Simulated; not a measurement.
Nd II, 59 electrons, occupied as [Xe] 4f4 6s1. Method: scalar-relativistic Kohn-Sham, revPBE, spin-polarised, spherical densities, finite nucleus; open shells are filled with parallel spins first (spin-orbit coupling, left out, can overturn this in heavy ions); Fermi nuclear charge, rms radius 4.9123 fm; computed with a radial shooting solver on a logarithmic mesh with Libxc functionals.

Normalised radial functions P(r) = r R(r), r in bohr:

| r | 5p down | 6s up |
|---|---|---|
| 0.001136 | 0.0009 | 0.0139 |
| 0.001539 | 0.0016 | 0.0178 |
| 0.002103 | 0.0027 | 0.0227 |
| 0.00285 | 0.0045 | 0.0284 |
| 0.003862 | 0.0076 | 0.0348 |
| 0.005234 | 0.0127 | 0.0415 |
| 0.007094 | 0.0210 | 0.0475 |
| 0.009691 | 0.0348 | 0.0512 |
| 0.01313 | 0.0554 | 0.0498 |
| 0.0178 | 0.0850 | 0.0400 |
| 0.02412 | 0.1238 | 0.0187 |
| 0.03269 | 0.1665 | -0.0144 |
| 0.04431 | 0.1984 | -0.0530 |
| 0.06053 | 0.1908 | -0.0806 |
| 0.08204 | 0.1109 | -0.0703 |
| 0.1112 | -0.0493 | -0.0083 |
| 0.1507 | -0.2292 | 0.0803 |
| 0.2042 | -0.2877 | 0.1193 |
| 0.279 | -0.0922 | 0.0353 |
| 0.3781 | 0.2617 | -0.1190 |
| 0.5124 | 0.4433 | -0.1690 |
| 0.6945 | 0.1801 | -0.0066 |
| 0.9412 | -0.3812 | 0.2252 |
| 1.286 | -0.8176 | 0.2618 |
| 1.743 | -0.8345 | 0.0096 |
| 2.362 | -0.5422 | -0.3513 |
| 3.201 | -0.2322 | -0.5686 |
| 4.338 | -0.0630 | -0.5239 |
| 5.926 | -0.0085 | -0.2912 |
| 8.032 | -0.0005 | -0.0996 |
| 10.89 | 0.0000 | -0.0172 |

5p down: eigenvalue -26.990 eV, 3 radial nodes at r = 0.102, 0.303, 0.771 bohr, <r> = 1.74 bohr, 90 % of the charge inside 2.54 bohr. 6s up: eigenvalue -8.493 eV, 5 radial nodes at r = 0.0290, 0.115, 0.300, 0.700, 1.76 bohr, <r> = 3.99 bohr, 90 % of the charge inside 5.76 bohr.

Time and hardware: the run behind this took 0.52 s on one thread (processor not recorded).
